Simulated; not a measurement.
Consider the redistribution: `N=C[CH2][GaH][NH2]` + `C#[C][GeH2][SiH3]` → `C#[C][GeH2][GaH][NH2]` + `N=CC[SiH3]`.

Program: an electronic-structure code. Geometries: PBE0-D4/def2-TZVP. ΔE: electronic, gas phase. CCSD(T)/CBS is the MP2 limit (def2-TZVPP, def2-QZVPP) plus CCSD(T) − MP2 in def2-TZVPP, frozen cores. Functionals use def2-TZVPP. B3LYP here is the variant with VWN-RPA as its local correlation; programs differ in this. For Ga, Ge outer-core shells are correlated without core-valence functions, which leaves a few kJ/mol of doubt a bond. Scalar relativity is left out up to krypton. Each species was taken in one conformer, which may not be the lowest.

Task: Is it downhill or uphill in electronic energy at CCSD(T)/CBS, and by how much? (Best estimate.)

Result: The calculation gave: Downhill: ΔE = -0.23 eV.

Task: What do these levels give: PBE-D4, r2SCAN-D4, PBE0-D4, B3LYP-D4, PBE, r2SCAN, PBE0, B3LYP, MP2/def2-TZVPP, CCSD/def2-TZVPP, MP2/def2-QZVPP, MP2/CBS(def2)? (Best estimate.)

Result: Computed: PBE-D4 -0.23, r2SCAN-D4 -0.24, PBE0-D4 -0.24, B3LYP-D4 -0.27, PBE -0.23, r2SCAN -0.24, PBE0 -0.24, B3LYP -0.27, MP2/def2-TZVPP -0.24, CCSD/def2-TZVPP -0.25, MP2/def2-QZVPP -0.24, MP2/CBS(def2) -0.23 eV.

Largest T1 diagnostic among the species: 0.014.

In def2-TZVPP, CCSD(T) changes the Hartree–Fock value by +0.05 eV (the triples alone add +0.01 eV) and MP2 changes it by +0.05 eV.

Wall-clock times of runs on species here: CCSD(T)/def2-TZVPP single point (4 runs), 4.3 s to 5.6 min each. They ran on 2 to 4 threads of various AMD EPYC and Arm Neoverse processors, plus one NVIDIA H100 GPU for one of the runs. Shared hosts and GPUs; development build.
